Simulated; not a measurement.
A made-up structure of CH2ClFSi, singlet:

F1  (1.214, -1.807, 0.754)
C2  (0.156, 0.881, -0.167)
Si3  (-0.042, -0.800, 0.178)
Cl4  (-1.873, -1.862, -0.061)
H5  (1.100, 1.340, -0.023)
H6  (-0.680, 1.428, -0.521)
(Å)

It is relaxed with PBE-D4/def2-SVP and then PBE0-D4/def2-TZVP. Atoms count as bonded within 1.22 times the sum of their covalent radii (H–H: 0.88 Å). The end point is not checked to be a true minimum.

Q: Does its bonding change? (Judge from chemistry; the calculation decides.)

A: Computed: No: no bond forms or breaks.

Where it ends: The first stage lowers the energy by 0.26 eV in 6 steps. It ends as CH₂ClFSi ([CH2][Si]([F])[Cl]):
| atom | x (Å) | y (Å) | z (Å) |
| --- | --- | --- | --- |
| F1 | 1.0782 | -1.7610 | 0.7066 |
| C2 | 0.1559 | 0.8382 | -0.1569 |
| Si3 | -0.0513 | -0.7932 | 0.1744 |
| Cl4 | -1.7439 | -1.8595 | -0.0265 |
| H5 | 1.1102 | 1.3278 | -0.0172 |
| H6 | -0.6750 | 1.4280 | -0.5196 |

Labels in which every atom is bracketed show which atoms are joined, not bond orders.

For scale, one of the runs: PBE0-D4/def2-TZVP relaxation, 148 basis functions, launched by `dft run in.yaml --threads 2 --pin off --events-out ev --progress --plain --max-ram 4352MiB`. The run took about 26 s on 2 CPU threads of an Arm Neoverse V1 (shared host).
